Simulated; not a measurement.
Md54+, configuration [Kr] 4d10 4f1.

All-electron calculation, scalar-relativistic Kohn-Sham, BLYP, spin-polarised, spherical densities, finite nucleus; open shells are filled with parallel spins first (spin-orbit coupling, left out, can overturn this in heavy ions); Fermi nuclear charge, rms radius 5.89 fm (estimated from 0.836 A^(1/3) + 0.57 fm). Program: a radial shooting solver on a logarithmic mesh with Libxc functionals.

Energy parts (hartree):
total: -33530.1347
kinetic: 41650.4878
electron-nucleus: -81664.0686
Hartree: 6930.1439
exchange-correlation: -446.6978

Orbitals (lengths in bohr, moments of r in powers of bohr; <r^-3> diverges for s and p1/2; r(90%) holds 90 % of the orbital's charge):
orbital  occ.  eigenvalue (hartree)  <1/r>  r(90%)  <r^-3>
1s down     1             -5474.531  146.7  0.0221       -
1s up       1             -5474.531  146.7  0.0221       -
2s up       1             -1143.582  34.66  0.0777       -
2s down     1             -1143.579  34.66  0.0777       -
2p up       3             -935.1201  27.27  0.0779   71480
2p down     3             -935.1171  27.27  0.0779   71480
3s up       1             -370.3208  12.73   0.187       -
3s down     1             -370.2422  12.73   0.187       -
3p up       3             -313.3141  10.70   0.199   18330
3p down     3             -313.2273  10.70   0.199   18340
3d up       5             -271.4987  9.793   0.188    1850
3d down     5             -271.4310  9.795   0.188    1851
4s up       1             -162.7639  5.933   0.370       -
4s down     1             -162.6547  5.930   0.370       -
4p up       3             -142.6183  5.169   0.399    5962
4p down     3             -142.5206  5.166   0.399    5955
4d up       5             -126.1513  4.757   0.407   590.8
4d down     5             -126.0528  4.755   0.407   590.1
4f up       1             -111.7805  4.474   0.381   147.6
4f down     0             -111.6577  4.472   0.381   147.5

The highest occupied level is 4f up at -3041.7 eV. Summed over all electrons, <r^2> = 2.007 bohr^2, which gives a Langevin (diamagnetic) susceptibility term of -1.59 x 10^-6 cm^3/mol. Spin moment in Bohr magnetons: 1.

Time and hardware: the run behind this took 0.23 s of wall time on one thread (processor not recorded).
